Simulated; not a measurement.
Values are calculated unless marked as measured or tabulated.
The copper ion Cu7+, configuration [He] 2s2 2p5 3s2 3p6 3d5 (not the ground configuration). Level of theory: scalar-relativistic Kohn-Sham, BLYP, spin-polarised, spherical densities, finite nucleus; open shells are filled with parallel spins first; Fermi nuclear charge, rms radius 3.8823 fm (a radial shooting solver on a logarithmic mesh with Libxc functionals).

X-ray form factor f0, the Fourier transform of the density (f0(0) = 22):

sin(theta)/lambda (1/angstrom),f0 (electrons)
0.05,21.867
0.1,21.477
0.15,20.851
0.2,20.022
0.25,19.034
0.3,17.933
0.4,15.576
0.5,13.275
0.6,11.247
0.8,8.312
1,6.666
1.25,5.595
1.5,4.905
2,3.686

Run time: the calculation behind this took 0.19 s (wall time) on one thread (processor not recorded).
